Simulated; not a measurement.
An input meant for Cu(NH3)Br (CuBrNH3) (charge 0, singlet; atoms displaced at random, 0.03 Å in each coordinate).

```yaml
crystal:
  periodic: [false, false, false]
  atoms:
    - {symbol: Cu, position_ang: [-0.022037, 0.005518, -1.125022]}
    - {symbol: N, position_ang: [0.031359, -0.024654, 0.878179]}
    - {symbol: H, position_ang: [-0.411675, 0.888775, 1.251750]}
    - {symbol: H, position_ang: [0.926694, -0.060611, 1.222280]}
    - {symbol: H, position_ang: [-0.547328, -0.782403, 1.221737]}
    - {symbol: Br, position_ang: [-0.035958, 0.001153, -3.342973]}
basis:
  gaussian: {orbitals: "6-31G*"}
magnetization: {spin_polarized: true, initial_magnetization: 1}
hamiltonian: {xc: {name: SPW92}}
scf: {lower_state_search: off}
```

```sh
$ dft run in.yaml --threads 4 --pin off --events-out ev --progress --plain --max-ram 3916MiB
```

It prints (some lines left out):

```
Error: a molecule whose nuclei and cores have a total charge of 74 cannot have a net charge of 0 together with 1 unpaired electrons
```

In this input the number of unpaired electrons doesn't fit the electron count. The program refused the input.

Run time: the calculation behind this (6 atoms in its input) lasted 0.05 s of wall time on 4 threads of Arm Neoverse V1. The host was shared with other jobs. The program was a development build.
